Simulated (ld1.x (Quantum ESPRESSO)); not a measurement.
PBEsol TM dataset for bismuth (Bi), scalar-relativistic all-electron reference.

```
Element                 : bismuth (Bi)
Generator               : ld1.x (Quantum ESPRESSO) 7.5
Type                    : norm-conserving Troullier–Martins (Kleinman–Bylander form)
Functional              : PBEsol
Relativity              : scalar-relativistic
Frozen core             : [Kr] 4d10 4f14 5s2
Valence charge          : 21
Reference configuration : 5p6 5d10 6s2 6p1 (charge +2)
Partial waves           : 6s (bound): rc 1.60 bohr; 5d (bound): rc 1.70 bohr; 5p (bound): rc 1.55 bohr
Local potential         : the p channel
Core correction         : Bessel-smoothed model core inside 1.00 bohr
```

Occupied shells without a wave of their own: 6p. They enter only through the test configuration that unscreens the potential, and ld1.x also counts them in the model core charge.

All-electron outer shells of the reference configuration (PBEsol, scalar-relativistic, ld1.x):

| shell | level (eV) | outermost node (bohr) | outermost maximum (bohr) |
| --- | --- | --- | --- |
| 4f | -170.29 | – | 0.34 |
| 5p | -113.42 | 0.48 | 0.86 |
| 5d | -44.55 | 0.51 | 1.03 |
| 6s | -30.81 | 0.98 | 1.83 |
| 6p | -19.23 | 1.14 | 2.27 |

Task: Estimate the cutoffs (Ry, on a coarse ladder) from which the occupation-weighted sum of valence levels, in a spherical-Bessel basis at the reference potential, stays within 10 and 1 mRy of its value at 400 Ry.

Result: 70 Ry and 100 Ry.

Task: What does a ghost test show?

Result: Ghost state, extra bound levels that the all-electron valence spectrum of the same l lacks: s at -86.0 eV. A true bound ghost makes a file unfit for plane-wave use.

Task: Tests: 5p6 5d10 6s2 6p3; 5p6 5d10 6s2 6p2; 5p6 5d10 6s2 6p0; 5p6 5d9 6s2 6p4; 5p6 5d10 6s1 6p3; 5p6 5d9 6s2 6p3; 5p6 5d10 6s2 6p3.3. Which has the largest error in its energy relative to the reference configuration, and how large is it?

Result: 5p6 5d9 6s2 6p4, with +2661 meV (all-electron minus pseudo) on +0.92 eV.

ld1.x takes every shell without a wave as core, so the model core holds the 6p electrons as well and exchange and correlation see them twice. This cancels in the reference configuration, but the file is broken for other ones, and its errors say nothing about a proper core correction.

Timing: the calculation behind this took 2.2 s on one thread (processor not recorded).
